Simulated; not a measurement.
Consider the formal exchange of groups at the Si–C bond: `C#C[SiH2][AlH2]` + `[ZnH2]` → `[AlH2][SiH2][ZnH]` + `C#C`.

Program: an electronic-structure code. Geometries: PBE0-D4/def2-TZVP. ΔE: electronic, gas phase. CCSD(T)/CBS is the MP2 limit (def2-TZVPP, def2-QZVPP) plus CCSD(T) − MP2 in def2-TZVPP, frozen cores. This one scheme is used for every species. DFT in def2-TZVPP. Scalar relativity is left out up to krypton.

`C#C[SiH2][AlH2]`:

```xyz
9

C    -1.575   -1.797    0.523
C    -1.214   -0.680    0.238
Si   -0.508    0.956   -0.191
Al    1.898    0.463   -0.233
H    -1.915   -2.775    0.775
H    -0.935    1.932    0.849
H    -1.089    1.385   -1.492
H     2.581   -0.054   -1.569
H     2.755    0.570    1.099
```

`[ZnH2]`:

```xyz
3

Zn    0.000    0.000    0.000
H    -0.939    0.493    1.123
H     0.939   -0.493   -1.123
```

`[AlH2][SiH2][ZnH]`:

```xyz
8

Al   -0.291    0.318   -1.785
Si   -0.321   -0.717    0.415
Zn    0.886    0.554    2.023
H    -1.383    1.404   -2.181
H     0.880    0.000   -2.814
H     0.276   -2.087    0.367
H    -1.724   -0.868    0.909
H     1.677    1.396    3.066
```

`C#C`:

```xyz
4

C     0.003    0.353    0.483
C    -0.003   -0.353   -0.483
H     0.009    0.982    1.342
H    -0.009   -0.982   -1.342
```

CCSD(T)/CBS gives -0.08 eV.

**Question.** Another level gave -0.03 eV. Which?
A. MP2/def2-TZVPP
B. BLYP/def2-TZVPP
C. BLYP-D4/def2-TZVPP
D. PBE/def2-TZVPP

**Answer.** C. BLYP-D4 -0.03, BLYP -0.07, PBE -0.15, MP2/def2-TZVPP 0.01 eV.

Largest T1 diagnostic among the species: 0.016.

At CCSD(T), def2-SVP lies −0.08 eV from the extrapolated value and def2-TZVPP +0.04 eV. In def2-TZVPP, CCSD(T) changes the Hartree–Fock value by −0.10 eV (the triples alone add −0.01 eV) and MP2 changes it by −0.04 eV. Leaving LDA and LC-ωPBE aside and taking each functional with its dispersion term where it has one, the values, not all of them listed here, spread over 0.14 eV, from PBE-D4 to CAM-B3LYP-D4.

CCSD(T)/CBS has its own doubt, a few kJ/mol, so smaller differences from it don't rank the levels.

Wall-clock times of runs on species here (3 to 9 atoms): BLYP-D4/def2-TZVPP single point (4 runs), 0.35 to 4.8 s each on 2 to 4 threads; PBE-D4/def2-TZVPP single point (4 runs), 0.4 to 5.5 s each on 2 to 4 threads; CAM-B3LYP-D4/def2-TZVPP single point (4 runs), 0.4 to 7.5 s each on 2 to 4 threads; CCSD(T)/def2-QZVPP single point, 10 s on 2 threads; MP2/def2-QZVPP single point, 40 s on 2 threads; CCSD(T)/def2-TZVPP single point (2 runs), 1.1 s to 1.8 min each on 2 threads. They ran on Arm Neoverse N1 or virtual AMD Turin (where recorded). Some hosts were shared, and the program was a development build.
